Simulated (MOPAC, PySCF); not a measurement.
The same groups moved round the core (styrene trifluoromethyl). Gas-phase values, no solvent. One relaxed conformer stands for each flexible species; it need not be the lowest. Strings in code marks are SMILES.

Quantity: electronic energy of isomers of C9H7F3 relative to `FC(F)(F)/C=C/c1ccccc1` (C–C–C–C torsion 180°), in eV. Semi-empirical values (MOPAC) are differences of heats of formation.

Level 1: ωB97X-D3(BJ)/def2-TZVP // PBE0-D3(BJ)/def2-SVP (PySCF)
Level 2: B3LYP/6-311+G** // PBE0-D3(BJ)/def2-SVP (PySCF)
Level 3: HF/3-21G // PBE0-D3(BJ)/def2-SVP (PySCF)
Level 4: PM3 // PBE0-D3(BJ)/def2-SVP (MOPAC)

| species | level 2 | level 3 | level 4 |
|---|---|---|---|
| `FC(F)(F)/C=C\c1ccccc1` (C–C–C–C torsion 152°) | 0.211 | 0.159 | 0.165 |
| `C=Cc1ccccc1C(F)(F)F` (C–C–C–C torsion 27°) | 0.219 | 0.047 | 0.210 |
| `C=Cc1cccc(C(F)(F)F)c1` (C–C–C–C torsion 180°) | 0.100 | 0.017 | 0.079 |
| `C=Cc1ccc(C(F)(F)F)cc1` (C–C–C–C torsion 179°) | 0.091 | 0.015 | 0.071 |

**Question.** What does level 1 give for each, and how far do the other levels lie from it on average?

**Answer.** 
- `FC(F)(F)/C=C\c1ccccc1` (C–C–C–C torsion 152°): 0.176
- `C=Cc1ccccc1C(F)(F)F` (C–C–C–C torsion 27°): 0.130
- `C=Cc1cccc(C(F)(F)F)c1` (C–C–C–C torsion 180°): 0.053
- `C=Cc1ccc(C(F)(F)F)cc1` (C–C–C–C torsion 179°): 0.049
Mean absolute difference from level 1, which has limits of its own, over these rows (drawn at random from the members that have all these levels): level 2 0.053 eV, level 3 0.043 eV, level 4 0.035 eV.
